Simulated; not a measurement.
# Nudged elastic band run: CH$_{4}$ClGa

Input file:

```yaml
crystal:
  periodic: [false, false, false]
  atoms:
    - { symbol: Ga, position_ang: [0.334328, 0.000231, -0.088825] }
    - { symbol: Cl, position_ang: [0.495929, 0.005886, 2.084756] }
    - { symbol: H, position_ang: [1.706809, -0.007472, -0.837964] }
    - { symbol: C, position_ang: [-1.488636, 0.001983, -0.838135] }
    - { symbol: H, position_ang: [-2.017685, -0.906175, -0.539468] }
    - { symbol: H, position_ang: [-2.05644, 0.851757, -0.452891] }
    - { symbol: H, position_ang: [-1.478404, 0.05379, -1.927975] }
basis:
  gaussian: { orbitals: def2-SVP }
hamiltonian:
  xc: hf
neb:
  order_check: false
  images: 7
  f_tol: 0.03
  max_iterations: 60
  final_atoms:
    - { symbol: Ga, position_ang: [0.14615438, 0.00715762, -1.74926989] }
    - { symbol: Cl, position_ang: [1.22573836, -0.01066333, 1.7813272] }
    - { symbol: H, position_ang: [2.39896898, -0.00100879, 1.2876862] }
    - { symbol: C, position_ang: [-1.78593189, 0.00201945, -1.07734283] }
    - { symbol: H, position_ang: [-2.00768539, -0.90465386, -0.50212826] }
    - { symbol: H, position_ang: [-1.9870163, 0.86167535, -0.42737007] }
    - { symbol: H, position_ang: [-2.49432715, 0.04547356, -1.91340434] }
  initial_path:
    images:
      - { positions_ang: [[0.334328, 0.000231, -0.088825], [0.495929, 0.005886, 2.084756], [1.706809, -0.007472, -0.837964], [-1.488636, 0.001983, -0.838135], [-2.017685, -0.906175, -0.539468], [-2.05644, 0.851757, -0.452891], [-1.478404, 0.05379, -1.927975]] }
      - { positions_ang: [[0.25114688, 0.00019867, -0.06731657], [0.76126219, 0.00436804, 2.03281371], [1.72295951, -0.00537561, -0.62391251], [-1.54581931, 0.00144492, -0.87493965], [-2.08227329, -0.91239468, -0.59315847], [-2.12246739, 0.85858886, -0.50888483], [-1.48890758, 0.0531698, -1.96510367]] }
      - { positions_ang: [[0.16796575, 0.00016635, -0.04580814], [1.02659539, 0.00285008, 1.98087142], [1.73911002, -0.00327923, -0.40986103], [-1.60300262, 0.00090684, -0.9117443], [-2.14686158, -0.91861436, -0.64684894], [-2.18849479, 0.86542071, -0.56487866], [-1.49941117, 0.0525496, -2.00223234]] }
      - { positions_ang: [[0.08478463, 0.00013402, -0.02429971], [1.29192858, 0.00133211, 1.92892912], [1.75526053, -0.00118284, -0.19580954], [-1.66018593, 0.00036876, -0.94854895], [-2.21144987, -0.92483404, -0.70053942], [-2.25452218, 0.87225257, -0.62087249], [-1.50991475, 0.05192941, -2.03936101]] }
      - { positions_ang: [[0.0016035, 0.0001017, -0.00279128], [1.55726178, -0.00018585, 1.87698683], [1.77141104, 0.00091355, 0.01824194], [-1.71736924, -0.00016932, -0.98535361], [-2.27603816, -0.93105371, -0.75422989], [-2.32054957, 0.87908443, -0.67686632], [-1.52041834, 0.05130921, -2.07648968]] }
      - { positions_ang: [[0.03774122, 0.00186568, -0.43941093], [1.47438092, -0.00280522, 1.85307192], [1.92830052, 0.00043296, 0.335603], [-1.7345099, 0.00037788, -1.00835091], [-2.20894997, -0.92445375, -0.69120448], [-2.23716625, 0.87473216, -0.61449226], [-1.76389554, 0.0498503, -2.03571834]] }
      - { positions_ang: [[0.07387894, 0.00362966, -0.87603058], [1.39150007, -0.00542459, 1.82915701], [2.08519001, -4.762e-05, 0.65296407], [-1.75165057, 0.00092507, -1.03134822], [-2.14186178, -0.91785379, -0.62817908], [-2.15378293, 0.87037989, -0.5521182], [-2.00737274, 0.04839138, -1.99494701]] }
      - { positions_ang: [[0.11001666, 0.00539364, -1.31265023], [1.30861922, -0.00804396, 1.8052421], [2.24207949, -0.00052821, 0.97032513], [-1.76879123, 0.00147226, -1.05434552], [-2.07477358, -0.91125382, -0.56515367], [-2.07039962, 0.86602762, -0.48974414], [-2.25084994, 0.04693247, -1.95417567]] }
      - { positions_ang: [[0.14615438, 0.00715762, -1.74926989], [1.22573836, -0.01066333, 1.7813272], [2.39896898, -0.00100879, 1.2876862], [-1.78593189, 0.00201945, -1.07734283], [-2.00768539, -0.90465386, -0.50212826], [-1.9870163, 0.86167535, -0.42737007], [-2.49432715, 0.04547356, -1.91340434]] }
```

Command:

```bash
$ dft run input.yaml --threads 1 --pin off --max-ram 2048MiB --backend cpu --events-out ev --progress --plain --runs-dir out
```

Output, in part (warnings, iteration lines, the closing report on the highest movable image, with atoms numbered from 0):

```
NEB end point (image 0): max|allowed force component| = 1.658e-2 eV/Å (the criterion of neb.relax_end_points is 1.000e-2)
NEB end point (image 8): max|allowed force component| = 1.110e-3 eV/Å (the criterion of neb.relax_end_points is 1.000e-2)
NEB iter   1: max|band force component| = 4.509e0 eV/Å  barrier→ = 4.0412 eV  barrier← = 2.0107 eV  Δτ_max = 0.2000 Å  (315 SCF iters)
NEB iter   2: max|band force component| = 1.805e0 eV/Å  barrier→ = 3.2570 eV  barrier← = 1.2265 eV  Δτ_max = 0.2000 Å  (232 SCF iters)
NEB iter   3: max|band force component| = 2.137e0 eV/Å  barrier→ = 3.2676 eV  barrier← = 1.2370 eV  Δτ_max = 0.1000 Å  (232 SCF iters)
NEB iter   4: max|band force component| = 1.104e0 eV/Å  barrier→ = 3.2147 eV  barrier← = 1.1842 eV  Δτ_max = 0.1998 Å  (234 SCF iters)
NEB iter   5: max|band force component| = 2.397e0 eV/Å  barrier→ = 3.3911 eV  barrier← = 1.3605 eV  Δτ_max = 0.1001 Å  (231 SCF iters)
NEB iter   6: max|band force component| = 8.626e-1 eV/Å  barrier→ = 3.1897 eV  barrier← = 1.1591 eV  Δτ_max = 0.2000 Å  (233 SCF iters)
NEB iter   7: max|band force component| = 1.285e0 eV/Å  barrier→ = 3.1026 eV  barrier← = 1.0721 eV  Δτ_max = 0.0982 Å  (229 SCF iters)
NEB iter   8: max|band force component| = 5.929e-1 eV/Å  barrier→ = 3.1535 eV  barrier← = 1.1229 eV  Δτ_max = 0.1001 Å  (236 SCF iters)
NEB iter   9: max|band force component| = 9.276e-1 eV/Å  barrier→ = 3.1549 eV  barrier← = 1.1244 eV  CI = image 3  Δτ_max = 0.2000 Å  (232 SCF iters)
NEB iter  10: max|band force component| = 6.724e-1 eV/Å  barrier→ = 3.2329 eV  barrier← = 1.2023 eV  CI = image 3  Δτ_max = 0.2000 Å  (228 SCF iters)
NEB iter  11: max|band force component| = 3.516e-1 eV/Å  barrier→ = 3.2150 eV  barrier← = 1.1845 eV  CI = image 3  Δτ_max = 0.1238 Å  (236 SCF iters)
NEB iter  12: max|band force component| = 1.880e-1 eV/Å  barrier→ = 3.2106 eV  barrier← = 1.1801 eV  CI = image 3  Δτ_max = 0.0284 Å  (230 SCF iters)
NEB iter  13: max|band force component| = 1.428e-1 eV/Å  barrier→ = 3.2097 eV  barrier← = 1.1792 eV  CI = image 3  Δτ_max = 0.0073 Å  (232 SCF iters)
NEB iter  14: max|band force component| = 1.213e-2 eV/Å  barrier→ = 3.2097 eV  barrier← = 1.1791 eV  CI = image 3  Δτ_max = 0.0000 Å  (429 SCF iters)
Total energy: -65918.63059857 eV, -2422.4649932448 hartree
Atom 0 at     0.360857     0.006784    -0.748284 Å, force    -0.004649     0.000289    -0.000224 eV/Å
Atom 1 at     1.039953    -0.008670     1.859280 Å, force    -0.001559    -0.000584     0.002181 eV/Å
Atom 2 at     1.662496     0.003231     0.304568 Å, force     0.005483     0.000404    -0.000165 eV/Å
Atom 3 at    -1.607437     0.001200    -0.978503 Å, force     0.001578    -0.000656     0.003101 eV/Å
Atom 4 at    -2.029797    -0.906386    -0.539741 Å, force     0.001197     0.002078    -0.001325 eV/Å
Atom 5 at    -2.044671     0.860838    -0.464549 Å, force     0.001559    -0.001327    -0.002028 eV/Å
Atom 6 at    -1.885501     0.043004    -2.033273 Å, force    -0.003610    -0.000204    -0.001539 eV/Å
Dipole moment:    -0.360704     0.004293    -0.816458 e Å
```

It converged. Neighbouring images differ by up to 1.5 eV, so the band resolves the path poorly. A vibrational analysis at the climbing image gives one clearly imaginary mode, 1444i cm⁻¹: a first-order saddle point. The orbitals stay closed-shell, which can raise the energy where a bond breaks towards radicals; this wasn't checked here.

Final band (atoms are numbered from 1 in the order of the input):

```
image  path coordinate (Å)  energy (kJ/mol)  Ga1–Cl2 (Å)  Ga1–H3 (Å)  Cl2–H3 (Å)
    0                 0.00              0.0         2.18        1.56        3.16
    1                 0.54             35.9         2.21        1.54        2.72
    2                 1.07            178.0         2.40        1.52        2.19
    3                 1.61            309.7         2.69        1.67        1.67
    4                 1.98            249.0         2.89        2.03        1.35
    5                 2.35            213.4         3.22        2.44        1.28
    6                 2.72            201.2         3.48        2.87        1.28
    7                 3.09            197.0         3.63        3.33        1.27
    8                 3.46            195.9         3.69        3.78        1.27
```

The run took 76 s on 1 thread of AMD EPYC 9R45 96-Core Processor (Zen 5), on a shared host, peak memory 0.18 GiB.
